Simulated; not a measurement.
Reactions of C$_{4}$H$_{8}$B$_{2}$, SMILES `BCBCC#C`.

Computed with an electronic-structure code on PBE0-D4/def2-TZVP structures; ΔE is electronic, products minus reactants. CBS: MP2 limit from def2 TZ/QZ plus the TZ coupled-cluster correction, frozen cores. This one scheme is used for every species. Double bonds are as drawn, so ΔE can hold a change between cis and trans. DFT in def2-TZVPP. For Se outer-core shells are correlated without core-valence functions, which leaves a few kJ/mol of doubt a bond. Scalar relativity is left out up to krypton. Each species was taken in one conformer, which may not be the lowest.

| reaction | ωB97X-V (eV) | B2PLYP (eV) |
| --- | --- | --- |
| `BCBCC#C` + `C[SeH]` → `C#C[Se]C` + `BCBC` | 0.06 | -0.04 |
| `BCBCC#C` + `C/N=C/O` → `BCO/C=N/C` + `BCC#C` | 1.08 | 1.05 |
| `BCBCC#C` + `BBC` → `C#CBBC` + `BCBC` | -0.80 | -0.94 |
| `BCBCC#C` + CH₃OH → `C#CCOC` + `BCB` | 0.89 | 0.84 |
| `BCBCC#C` + `BNC` → `BCN(B)C` + `BCC#C` | 0.97 | 0.95 |

(1) Give the CCSD(T)/CBS values in the same order. (Best estimate.)

Largest T1 diagnostic: 0.016, for `BCBCC#C`.

Results:

(1) The program gave: 0.06, 1.18, -0.83, 0.98, 1.01 eV.

Wall-clock times of runs on species here (6 to 14 atoms): PBE0-D4/def2-TZVPP single point (14 runs), 0.85 to 7.5 s each; CCSD(T)/def2-TZVPP single point (14 runs), 6.5 s to 15 min each. They ran on 2 to 4 threads of various Arm Neoverse and Intel Xeon processors (where recorded). Some hosts were shared, so the times are rough. The program was a development build.
